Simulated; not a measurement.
Reactions of CH$_{6}$BGeNO, SMILES `OC1N[B]1[GeH3]`.

Calculated with an electronic-structure code (gas phase, PBE0-D4/def2-TZVP geometries, no zero-point term in ΔE). CCSD(T)/CBS is the MP2 limit (def2-TZVPP, def2-QZVPP) plus CCSD(T) − MP2 in def2-TZVPP, frozen cores. This one scheme is used for every species. DFT in def2-TZVPP. For Ge, Se outer-core shells are correlated without core-valence functions, which leaves a few kJ/mol of doubt a bond. Scalar relativity is left out up to krypton. Each species was taken in one conformer, which may not be the lowest.

```json
{"reaction": "`OC1N[B]1[GeH3]` + `NBS` → `NB[S][GeH3]` + `OC1BN1`", "CCSD(T)/CBS(def2) (eV)": "?"}
{"reaction": "`OC1N[B]1[GeH3]` + `CO[SiH3]` → `CO[SiH2][GeH3]` + `OC1BN1`", "CCSD(T)/CBS(def2) (eV)": "-0.01"}
{"reaction": "`OC1N[B]1[GeH3]` + `NB(O)F` → `OB(F)[NH][GeH3]` + `OC1BN1`", "CCSD(T)/CBS(def2) (eV)": "-0.04"}
{"reaction": "`OC1N[B]1[GeH3]` + `CCN` → `CC[NH][GeH3]` + `OC1BN1`", "CCSD(T)/CBS(def2) (eV)": "?"}
{"reaction": "`OC1N[B]1[GeH3]` + `[SiH3][SeH]` → `[SiH3][Se][GeH3]` + `OC1BN1`", "CCSD(T)/CBS(def2) (eV)": "-0.54"}
{"reaction": "`OC1N[B]1[GeH3]` + `C#N` → `N#[C][GeH3]` + `OC1BN1`", "CCSD(T)/CBS(def2) (eV)": "-0.14"}
```

Q: Fill in the missing values. (Estimate.)

A: the program gave: `OC1N[B]1[GeH3]` + `NBS` → `NB[S][GeH3]` + `OC1BN1`: -0.35 eV; `OC1N[B]1[GeH3]` + `CCN` → `CC[NH][GeH3]` + `OC1BN1`: +0.11 eV.

Largest T1 diagnostic: 0.014, for `C#N`.

Wall-clock times of runs on species here (3 to 13 atoms): PBE0-D4/def2-TZVPP single point (14 runs), 0.3 to 4.8 s each on 2 to 4 threads; PBE0-D4/def2-TZVP vibrational analysis (12 runs), 3.6 s to 2.8 min each on 2 to 4 threads, plus one NVIDIA H100 GPU for one of the runs. They ran on various AMD EPYC, Arm Neoverse and Intel Xeon processors (where recorded). Some hosts and some GPUs were shared, and the program was a development build.
